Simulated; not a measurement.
Results of a calculation; reference values are marked as such.
Polarisability of the uranium ion U2+, [Rn] 5f4, at imaginary frequency. Level of theory: scalar-relativistic Kohn-Sham, LDA (Slater exchange, Perdew-Wang correlation), spin-unpolarised, spherical densities, finite nucleus; Fermi nuclear charge, rms radius 5.8571 fm (a radial shooting solver on a logarithmic mesh with Libxc functionals). Response by self-consistent Sternheimer equations with the Hartree and adiabatic LDA kernel, the relativistic mass of each level held fixed and spin-orbit coupling left out.

w (hartree),alpha1(iw) (bohr^3)
0.00266,28.18
0.0143,25.17
0.0360,18.21
0.0697,13.81
0.118,12.03
0.186,11.15
0.280,10.40
0.413,9.412
0.605,8.025
0.892,6.237
1.35,4.288
2.12,2.550
3.59,1.271
6.94,0.4796
17.5,0.1091

Static values: alpha1 = 28.32 bohr^3 (4.196 angstrom^3; uncoupled 192.8).

Timing: the calculation behind this took 0.81 s of wall time on one thread (processor not recorded).
